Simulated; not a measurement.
Input (CCSD(T)/def2-SVPD):

Input:
```yaml
crystal:
  periodic: [false, false, false]
  atoms:
    - {symbol: Re, position_ang: [-0.00000000, -0.00000000, -0.12550228]}
    - {symbol: C, position_ang: [0.00000000, 0.00000000, 1.56877855]}
basis:
  gaussian:
    orbitals: def2-SVPD
magnetization: {spin_polarized: true, initial_magnetization: 3}
correlation: {method: ccsd_t, electrons: outside_noble_gas}
```

Output:

```
Functional definition: HF
integrals: 0.03 GiB planned
522 factors; integrals over basis functions are off by at most 9.8e-4 eV
mean field: 0.10 GiB planned
mean field evaluation 1: about -3132.1181 eV, gradient 2.1e1 eV
mean field evaluation 2: about -3132.1333 eV, gradient 2.1e1 eV
mean field evaluation 4: about -3134.2664 eV, gradient 4.6e0 eV
mean field evaluation 8: about -3134.8189 eV, gradient 2.0e0 eV
mean field evaluation 16: about -3135.6620 eV, gradient 3.7e-2 eV
mean field evaluation 32: about -2905.0959 eV, gradient 5.6e2 eV
mean field evaluation 64: about -3133.0234 eV, gradient 6.6e-4 eV
mean field evaluation 96: about -3095.7276 eV, gradient 7.8e2 eV
mean field evaluation 128: about -3133.0234 eV, gradient 1.4e-5 eV
mean field evaluation 160: about -3134.2049 eV, gradient 1.5e1 eV
mean field evaluation 192: about -3135.6312 eV, gradient 6.2e-1 eV
mean field evaluation 224: about -3133.0224 eV, gradient 4.4e-2 eV
mean field evaluation 256: about -3132.6182 eV, gradient 8.9e-1 eV
mean field evaluation 288: about -3129.7052 eV, gradient 2.4e1 eV
mean field evaluation 320: about -3132.2091 eV, gradient 2.3e0 eV
mean field evaluation 352: about -3132.6749 eV, gradient 8.6e-1 eV
mean field evaluation 384: about -3132.2551 eV, gradient 1.2e-1 eV
mean field evaluation 416: about -3132.1976 eV, gradient 1.7e0 eV
mean field -3135.66206218 eV, -115.2334553569 hartree, gradient 2.2e-6 eV, S^2 4.941515; 13 other end points of the search recorded, 0 dependent functions left out
determinant -3135.66206218 eV, -115.2334553569 hartree, with singles and doubles -3143.33588447 eV, -115.5154631246 hartree
determinant -3133.72088649 eV, -115.1621184661 hartree, with singles and doubles -3140.56388657 eV, -115.4135940806 hartree
determinant -3133.02341769 eV, -115.1364869604 hartree, with singles and doubles -3140.95844036 eV, -115.4280936650 hartree
determinant -3132.25518429 eV, -115.1082549039 hartree, with singles and doubles -3140.16601189 eV, -115.3989724560 hartree
determinant -3132.22446321 eV, -115.1071259251 hartree, with singles and doubles -3140.15777955 eV, -115.3986699229 hartree
5 core orbitals not correlated
reference -3135.66206218 eV, -115.2334553569 hartree; 7, 4 occupied and 43, 46 virtual orbitals, 522 factors
second order -6.53218764 eV of doubles, -0.00000000 eV of singles
coupled cluster: 0.15 GiB planned
cycle   1  -7.67957992 eV  change   -5.8e-3 eV  update   6.4e-3
cycle   2  -7.68184468 eV  change   -2.3e-3 eV  update   4.9e-3
cycle   3  -7.68590504 eV  change   -4.1e-3 eV  update   2.9e-3
cycle   4  -7.68934894 eV  change   -3.4e-3 eV  update   1.4e-3
cycle   5  -7.69396118 eV  change   -4.6e-3 eV  update   7.1e-4
cycle   6  -7.69556984 eV  change   -1.6e-3 eV  update   3.4e-4
cycle   7  -7.69616859 eV  change   -6.0e-4 eV  update   2.0e-4
cycle   8  -7.69618097 eV  change   -1.2e-5 eV  update   9.8e-5
cycle   9  -7.69612203 eV  change    5.9e-5 eV  update   5.9e-5
cycle  10  -7.69610614 eV  change    1.6e-5 eV  update   3.2e-5
cycle  11  -7.69605447 eV  change    5.2e-5 eV  update   1.5e-5
cycle  12  -7.69601623 eV  change    3.8e-5 eV  update   7.2e-6
cycle  13  -7.69600090 eV  change    1.5e-5 eV  update   3.5e-6
cycle  14  -7.69599601 eV  change    4.9e-6 eV  update   1.7e-6
coupled cluster: 0.15 GiB planned
perturbative correction -0.43702490 eV, -0.0160603690 hartree
Total energy: -3143.79508309 eV, -115.5323383628 hartree
```

The spin state was set by rule; other spins were not relaxed.

The determinant is spin-contaminated: <S^2> is 4.94 against 3.75 for a pure state.
